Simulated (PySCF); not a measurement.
Unrelated species, one level of theory. Computed with TDDFT CAM-B3LYP/def2-SVPD, vertical, gas phase, core orbitals frozen in the response, def2 core potentials past Kr in PySCF. Geometries: PBE0-D3(BJ)/def2-SVP; one conformer of each isolated species. Triplets are in the Tamm–Dancoff approximation. Atoms past krypton carry core potentials; spin–orbit coupling is left out.

Task: Rank by computed lowest singlet excitation energy, lowest first.
A. `CC(=O)O[C@@H]1OCO[C@H]1F`
B. `[nH]1c2c(Br)cccc2cc1`
C. `C#CBBr`
D. `[PH](CC)(=O)CC`
E. `N#CC[SiH2]Cl`
F. `[PH3]->[Cu][I]`
G. `[Si](OC)(OC)(OC)C`

Result: C (4.24 eV), F (4.74 eV), B (4.90 eV), A (5.92 eV), D (7.28 eV), E (7.42 eV), G (7.66 eV).

```csv
SMILES,S1 (eV),gap (eV),f (S1),α (au),HOMO (eV),S1 mainly
C#CBBr,4.24,8.24,0.000,59.6,-9.67,H-1→L (87%)
[PH3]->[Cu][I],4.74,7.44,0.000,89.7,-7.55,H-1/H→L/L+1 (≥91%)
Brc1cccc2cc[nH]c12,4.90,7.61,0.092,120.7,-7.36,H→L (59%)
CC(=O)O[C@@H]1OCO[C@H]1F,5.92,10.71,0.001,72.6,-9.78,H-1→L (48%)
CC[PH](=O)CC,7.28,10.10,0.021,76.7,-8.97,H→L+1 (47%)
N#CC[SiH2]Cl,7.42,10.91,0.002,66.2,-10.40,H→L+3 (36%)
CO[Si](C)(OC)OC,7.66,10.51,0.005,84.0,-9.41,H→L (84%)
```

H and L stand for HOMO and LUMO. A slash joins orbitals within 0.01 eV of each other, whose weights are summed (≥ marks a lower bound).

- `C#CBBr`: Löwdin shares by element: HOMO bromine 77%, carbon 11%, boron 9%; LUMO boron 38%, carbon 38%, bromine 16%.
- `[PH3]->[Cu][I]`: for S1 the Löwdin share of copper is 9% in HOMO and 30% in LUMO.
- `Brc1cccc2cc[nH]c12`: Löwdin shares by element: HOMO carbon 43% or more, nitrogen 11% (atoms not listed hold the other 46%); LUMO carbon 60% or more (atoms not listed hold the other 40%).
- `CC(=O)O[C@@H]1OCO[C@H]1F`: Löwdin shares by element: HOMO oxygen 59% or more, carbon 9% or more (atoms not listed hold the other 31%); LUMO carbon 44% or more, oxygen 36% or more (atoms not listed hold the other 20%).
- `CC[PH](=O)CC`: Löwdin shares by element: HOMO oxygen 60%, carbon 17% or more, phosphorus 14%; LUMO carbon 35% or more, hydrogen 19% or more (atoms not listed hold the other 46%).
- `N#CC[SiH2]Cl`: Löwdin shares by element: HOMO carbon 35%, nitrogen 26%, chlorine 20% (atoms not listed hold the other 19%); LUMO silicon 32%, hydrogen 24% or more, chlorine 18% (atoms not listed hold the other 26%).
- `CO[Si](C)(OC)OC`: Löwdin shares by element: HOMO oxygen 46%, carbon 18% or more (atoms not listed hold the other 36%); LUMO carbon 28% or more, silicon 17% (atoms not listed hold the other 55%).

Time and hardware: 7 timed runs behind this (TDDFT CAM-B3LYP/def2-SVPD; inputs of 6 to 20 atoms) took 34 s to 17 min of wall time each (median 93 s), on one thread of Arm Neoverse N1 or Arm Neoverse V2 (where recorded). Some hosts were shared with other jobs.
